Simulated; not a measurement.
Reactions of `OC(F)[SiH](O)F`.

Computed with an electronic-structure code on PBE0-D4/def2-TZVP structures; ΔE is electronic, products minus reactants. CCSD(T)/CBS is the MP2 limit (def2-TZVPP, def2-QZVPP) plus CCSD(T) − MP2 in def2-TZVPP, frozen cores. This one scheme is used for every species. DFT in def2-TZVPP. For Se outer-core shells are correlated without core-valence functions, which leaves a few kJ/mol of doubt a bond. Scalar relativity is left out up to krypton. One conformer a species, not always the lowest.

```
                                                                       reaction  ωB97M-V (eV)  MP2/CBS(def2) (eV)  CCSD(T)/CBS(def2) (eV)
`O[C@@H](F)[Si@H](O)F` + `[SiH3]S[SiH2]S` → `O[SiH](F)[SiH2]S` + `OC(F)S[SiH3]`          0.99                1.05                    0.97
                       `O[C@@H](F)[Si@H](O)F` + `CCO` → `CCOC(O)F` + `O[SiH2]F`         -0.10               -0.07                   -0.08
                                `O[C@@H](F)[Si@H](O)F` → `[CH]F` + `O[SiH](O)F`          2.19                2.33                    2.12
      `O[C@@H](F)[Si@H](O)F` + `N[SiH](O)F` → `O[Si@@H](F)N[Si@@H](O)F` + `OCF`         -1.13               -1.20                   -1.16
                          `O[C@@H](F)[Si@H](O)F` + HCl → `OC(F)Cl` + `O[SiH2]F`          0.21                0.19                    0.22
                        `O[C@@H](F)[Si@H](O)F` + `NBS` → `O[SiH](F)NBS` + `OCF`         -0.93               -1.03                   -1.00
                                      `O[C@@H](F)[Si@H](O)F` → `OCF` + `O[Si]F`          1.06                1.26                    1.15
                                       `O[C@@H](F)[Si@H](O)F` → `OC(F)O[SiH2]F`          0.03                0.07                    0.05
                                   `O[C@@H](F)[Si@H](O)F` → `OC(O)F` + `F[SiH]`          3.19                3.52                    3.30
                       `O[C@@H](F)[Si@H](O)F` + H₂Se → `O[SiH](F)[SeH]` + `OCF`         -0.91               -1.06                   -0.98
```

Largest T1 diagnostic: 0.018, for `[CH]F`.

Wall-clock times of runs on species here (2 to 13 atoms): PBE0-D4/def2-TZVPP single point (22 runs), 0.2 to 8.5 s each on 2 to 4 threads, plus one NVIDIA H100 GPU for 2 of the runs; CCSD(T)/def2-QZVPP single point (7 runs), 0.95 to 13 s each on 2 threads, plus one NVIDIA H100 GPU for 3 of the runs; PBE0-D4/def2-TZVP relaxation (22 runs), 0.65 to 93 s each on 2 to 4 threads, plus one NVIDIA H100 GPU for 2 of the runs; PBE0-D4/def2-TZVP vibrational analysis (17 runs), 1.5 s to 3 min each on 2 to 4 threads. They ran on various AMD EPYC, Arm Neoverse and Intel Xeon processors (where recorded). Some hosts and some GPUs were shared with other jobs. The program was a development build.
